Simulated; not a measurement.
A made-up structure of C₂H₃BS, closed shell:

B1  (0.289, -1.098, -0.162)
S2  (0.374, 0.979, 1.631)
C3  (0.524, -0.463, 0.877)
C4  (-0.305, 0.637, -0.228)
H5  (0.299, 1.155, -0.928)
H6  (-1.365, 0.612, -0.221)
H7  (0.236, -1.945, -0.939)
(Å)

It is relaxed with PBE-D4/def2-SVP and then PBE0-D4/def2-TZVP. Atoms count as bonded within 1.22 times the sum of their covalent radii (H–H: 0.88 Å). The end point is not checked to be a true minimum.

Task: Does its bonding change? (Judge from chemistry; the calculation decides.)

Result: Computed: Yes. Formed: none; broken: B1–C4.

Where it ends: The first stage lowers the energy by 1.51 eV in 18 steps. It ends as C₂H₃BS ([BH][C]1[CH2][S]1):
B1  (0.418, -1.618, -0.260)
S2  (0.423, 0.712, 1.541)
C3  (0.171, -0.337, 0.143)
C4  (-0.353, 1.016, -0.050)
H5  (0.189, 1.677, -0.720)
H6  (-1.431, 1.149, -0.031)
H7  (0.636, -2.721, -0.593)
(Å)

Labels in which every atom is bracketed show which atoms are joined, not bond orders.

For scale, one of the runs: PBE0-D4/def2-TZVP relaxation, 148 basis functions, launched by `dft run in.yaml --threads 2 --pin off --events-out ev --progress --plain --max-ram 4352MiB`. Hardware: 2 CPU threads of an Arm Neoverse V2, shared host. Wall time about 18 s.
